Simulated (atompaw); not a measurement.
**Building the PAW (atompaw) potential for O (PBE, scalar-relativistic).**

atompaw 4.2.0.5 input, output lines left out:

```
O 8
GGA-PBE scalarrelativistic loggrid 1500 logderivrange -4 5 226
2 2 0 0 0 0
2 1 3.5
0 0 0
c
v
v
1
1.65 1.25 1.05 1.10
y
-2
n
y
1.8
n
custom polynom vanderbiltortho sinc
2 0 troulliermartins
0.75
1.65
1.65
1.65
```

All-electron outer shells of the reference configuration (PBE, scalar-relativistic, ld1.x):

```
shell  level (eV)  outermost node (bohr)  outermost maximum (bohr)
   2s      -31.39                   0.28                      0.87
   2p      -16.28                      –                      0.81
```

Task: Is a potential produced?

Result: No. atompaw 4.2.0.5 stopped with "atompaw: The overlap operator has at least one negative eigenvalue!": the overlap operator built from these waves and projectors is not positive definite.

Run time: the atompaw run behind this lasted 1.3 s of wall time on one thread (processor not recorded).
